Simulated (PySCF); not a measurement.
**What moves σ(Si)?**

GIAO PBE0/pcSseg-1 on GFN2-xTB geometries (PySCF 2.14, gas phase, non-relativistic):

```tsv
SMILES	IAO charge (e) of Si	σ(Si) (ppm)
CC(=O)C[C@@H]1C[C@@H]1O[SiH3]	0.881	386.1
CC(=S)[C@@H]1C[C@@H]1O[SiH3]	0.867	383.6
CC(=O)[C@@H]1C[C@H]1OC[SiH3]	0.625	422.6
CC(=O)[C@@]1(C)C[C@@H]1O[SiH3]	0.880	385.5
O=C[C@@H]1C[C@@H]1O[SiH3]	0.877	384.8
```

Question: Fit σ(Si) as a line in the IAO charge of Si. How well does it hold?

Answer: σ = 515.5 − 148.9 x, with x in e; correlation -0.99, rms deviation 1.6 ppm, largest 2.8 ppm at `CC(=S)[C@@H]1C[C@@H]1O[SiH3]`. A charge says how many electrons sit at the atom, not how easily they circulate, so such a line holds only within like compounds.

Question: A further member, `CC(=O)[C@@H]1C[C@@H]1O[SiH3]`, has x = 0.862. What does the line predict, and what does the calculation give?

Answer: The line gives 387.1 ppm; the calculation 386.6 ppm, a difference of -0.5 ppm, within the usual scatter of the fit.

Time and hardware: 6 timed runs behind this (PBE0/pcSseg-1 NMR shielding; inputs of 15 to 21 atoms) took 40 s to 1.7 min of wall time each (median 64 s), on one thread of Arm Neoverse N1 or Arm Neoverse V1. The hosts were shared with other jobs.
